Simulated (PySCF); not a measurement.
Compound: C₄H₉B.
Atom-mapped SMILES: `[CH2:1]=[CH:2][B:3]([CH3:4])[CH3:5]` (hydrogens: H6, H7 on C1; H8 on C2; H9, H10, H11 on C4; H12, H13, H14 on C5)

Computed with PBE0-D3(BJ)/def2-TZVP geometry optimisation, gas phase in PySCF 2.14.0.

(1) Give the optimised bond lengths and angles.

Results:

(1) 
```csv
bond,length (pm)
C1=C2,133.5
C2–B3,155.8
"B3–C4, B3–C5",156.8
C1–H6,108.7
C1–H7,108.6
C2–H8,109.1
C4–H9 and 4 like bonds,109.4
C5–H13,110.1
```

Bonds in one row agree within 1 pm and their mean is given. A selection of angles:
```csv
angle,degrees
C2–C1–H6,122.4
C2–C1–H7,121.6
H6–C1–H7,116.0
C1–C2–B3,124.2
C1–C2–H8,116.9
B3–C2–H8,119.0
C2–B3–C4,122.2
C2–B3–C5,118.5
C4–B3–C5,119.3
B3–C4–H9,116.5
B3–C4–H10,111.6
B3–C4–H11,107.1
H9–C4–H10,108.8
H9–C4–H11,107.1
H10–C4–H11,105.1
B3–C5–H12,113.7
B3–C5–H13,106.5
```

Dihedral angles: C1–C2–B3–C4 4° (synperiplanar). The mirror-image conformer, all signs reversed, is as good.

B3 (three-coordinate boron) is planar (angles 122.2°, 119.3° and 118.5°, sum 360.0°, 0.00 Å off the plane of its three neighbours). Of the pairs four or more bonds apart, H7···H9 is among the closest relative to their van der Waals radii: 2.16 Å, 90 % of the sum of Bondi's values. The 5 heavy atoms lie in one plane (0.020 Å rms).

Whether it is a minimum is left open (no frequencies).

Time and hardware: the PBE0-D3(BJ)/def2-TZVP geometry optimisation behind this (14 atoms in its input) needed 60 s of wall time on one thread of AMD EPYC 9R45, with a peak memory of 0.86 GiB. The host was shared with other jobs.
